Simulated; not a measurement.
All-electron atom: Po65+ in [Ar] 3d1.

All-electron calculation, scalar-relativistic Kohn-Sham, exchange-only LDA, spin-polarised, spherical densities, point nucleus; open shells are filled with parallel spins first (spin-orbit coupling, left out, can overturn this in heavy ions). Program: a radial shooting solver on a logarithmic mesh with Libxc functionals.

Energy parts (eV):
total: -476173.87
kinetic: 557646.65
electron-nucleus: -1079020.69
Hartree: 50651.52
exchange: -5451.34

Orbitals (lengths in bohr, moments of r in powers of bohr; <r^-3> diverges for s and p1/2; r(max) is where P^2 peaks; r(90%) holds 90 % of the orbital's charge):
| orbital | occ. | eigenvalue (eV) | r(90%) | r(max) | <r^-3> | <r^2> |
|---|---|---|---|---|---|---|
| 1s up | 1 | -98346.63 | 0.0285 | 0.009478 | - | 0.0003354 |
| 1s down | 1 | -98346.42 | 0.0285 | 0.009478 | - | 0.0003354 |
| 2s up | 1 | -21828.84 | 0.101 | 0.05509 | - | 0.004997 |
| 2s down | 1 | -21821.81 | 0.101 | 0.05508 | - | 0.004995 |
| 2p up | 3 | -19377.38 | 0.0964 | 0.04604 | 33050 | 0.004272 |
| 2p down | 3 | -19371.50 | 0.0964 | 0.04603 | 33070 | 0.004270 |
| 3s up | 1 | -8481.256 | 0.232 | 0.1504 | - | 0.02898 |
| 3s down | 1 | -8472.952 | 0.232 | 0.1504 | - | 0.02900 |
| 3p up | 3 | -7770.524 | 0.236 | 0.1494 | 9013 | 0.02925 |
| 3p down | 3 | -7762.269 | 0.236 | 0.1495 | 8999 | 0.02928 |
| 3d up | 1 | -7196.524 | 0.215 | 0.1194 | 1109 | 0.02305 |
| 3d down | 0 | -7186.218 | 0.216 | 0.1194 | 1108 | 0.02308 |

The highest occupied level is 3d up at -7196.5 eV. Summed over all electrons, <r^2> = 0.2929 bohr^2, which gives a Langevin (diamagnetic) susceptibility term of -0.232 x 10^-6 cm^3/mol. The density falls to 0.001 e/bohr^3 at r = 0.51 bohr.

The run behind this took 0.14 s on one thread (processor not recorded).
